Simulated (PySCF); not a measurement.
Two-component Hartree-Fock for Hs⁸¹⁺ (hassium, charge +81)

Start: [Ar] 3d9; 3d3/2 filled at m_j = -3/2, -1/2, +1/2, +3/2; 3d5/2 filled at m_j = -3/2, -1/2, +1/2, +3/2, +5/2. Calculated with PySCF 2.14 in an even-tempered Gaussian basis (14 s from 34 bohr⁻², ratio 2.8; 13 p from 44 bohr⁻², ratio 2.8; 8 d from 44 bohr⁻², ratio 2.8; 3 f from 150 bohr⁻², ratio 3): generalised Hartree-Fock with the X2C-1e Hamiltonian and a Gaussian nucleus; one run each with spin-orbit coupling (SO) switched off, then screened by Boettger's factors.

```csv
spinor shell,electrons,"ε, spin-free (eV)","ε, screened SO (eV)",weight of nominal j (screened SO),"rms radius, screened SO (bohr)"
1s1/2,2,-180700.4,-180474.4,1.000,0.0116
2s1/2,2,-41236.5,-41165.8,1.000,0.0474
2p1/2,2,-33354.2,-40161.2,1.000,0.0389
3s1/2,2,-15167.1,-15147.3,1.000,0.120
3p1/2,2,-12980.1,-14708.5,1.000,0.113
3p3/2,4,-12980.1,-12433.2,1.000,0.135
3d3/2,4,-11581.5,-11829.5,1.000,0.114
3d5/2,5,-11581.5,-11412.4,1.000,0.119
```

Task: Where does 2p3/2 lie, and what is the 2p spin-orbit splitting (screened SO)?

Result: At -31295.4 eV, 8865.8 eV above 2p1/2.

```csv
quantity,spin-free,screened SO
E (hartree),-35437.33199,-35705.05259
M_J,5/2,5/2
⟨J²⟩,8.750,8.750
⟨L²⟩,6.000,6.381
⟨S²⟩,0.750,1.132
```

Each row is a mean over spinors that exchange with the open shell spreads, by up to 41.825 eV (3p3/2).

Breit and QED terms are absent; they matter most for the inner s and p1/2 levels.

Densities and radii are taken from the X2C orbitals without a picture-change correction, which distorts them close to the nucleus.

Without spin-orbit coupling the j labels of p, d and f shells carry no meaning; the spin-free column gives the mean over the occupied spinors of each nl shell.

Of two timed runs behind this, the shorter took 4.8 s of wall time and the longer 4.9 s, on one thread of Arm Neoverse V2. The hosts were shared with other jobs. Work shared with other runs, such as the integrals, isn't counted.
